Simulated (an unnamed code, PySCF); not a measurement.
Species: C₃H₅FO₂, net charge 0, singlet state. 
Structure (B3LYP-D3(BJ)/def2-TZVP (unnamed code) minimum search):
```
C
F 1 1.3884
H 1 1.0924 2 107.48
C 1 1.5178 3 110.86 2 -119.75
H 4 1.0893 1 109.49 3 58.95
H 4 1.0894 5 109.18 1 120.30
H 4 1.0905 5 108.91 6 119.09
C 1 1.5205 3 106.74 2 119.47
O 8 1.2032 1 122.12 3 50.67
O 8 1.3405 9 124.08 1 -178.46
H 10 0.9710 8 106.89 9 -0.33
```

Dipole moments at this geometry, in debye (magnitudes).

```json
[
 {"level": "HF/def2-TZVPD", "program": "PySCF", "dipole (D)": "…"},
 {"level": "PBE0/def2-TZVPD", "program": "unnamed code", "dipole (D)": "0.71"},
 {"level": "TPSSh/def2-TZVPD", "program": "PySCF", "dipole (D)": "0.70"},
 {"level": "HSE06/def2-TZVPD", "program": "unnamed code", "dipole (D)": "0.71"},
 {"level": "CAM-B3LYP/def2-TZVPD", "program": "PySCF", "dipole (D)": "0.73"},
 {"level": "CCSD(T)/aug-cc-pVDZ", "program": "unnamed code", "dipole (D)": "…"}
]
```

Task: Fill in the missing entries.

Result: 
- HF/def2-TZVPD, dipole (D): 0.78
- CCSD(T)/aug-cc-pVDZ, dipole (D): 0.69
